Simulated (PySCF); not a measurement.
**Ionisation energy along the 13-electron series**

Calculated with PySCF 2.14 and a two-component X2C-1e Hamiltonian (Gaussian nucleus, no Breit or QED terms), each ion in its own even-tempered basis scaled to its charge; GMP2 freezes 1s2 and drops the highest virtual spinors. Values in eV. NIST values: (m) measured, (s) semi-empirical, (t) theoretical.

```json
{"ion": "No(89+)", "configuration": "[Ne] 3s2 3p1", "GHF (spin-free)": "13834.0", "GMP2 (spin-free)": "13834.9", "GHF (screened spin-orbit)": "15198.1", "GMP2 (screened spin-orbit)": "15197.8", "NIST": "15200 ± 300 (t)"}
{"ion": "Lr(90+)", "configuration": "[Ne] 3s2 3p1", "GHF (spin-free)": "14157.9", "GMP2 (spin-free)": "14158.8", "GHF (screened spin-orbit)": "15598.5", "GMP2 (screened spin-orbit)": "15598.1", "NIST": "15600 ± 300 (t)"}
{"ion": "Rf(91+)", "configuration": "[Ne] 3s2 3p1", "GHF (spin-free)": "14486.4", "GMP2 (spin-free)": "14487.2", "GHF (screened spin-orbit)": "16007.5", "GMP2 (screened spin-orbit)": "16007.1", "NIST": "16000 ± 300 (t)"}
```

Between Z = 102 and Z = 104 the GMP2 (screened spin-orbit) value grows as Z to the power 2.67.
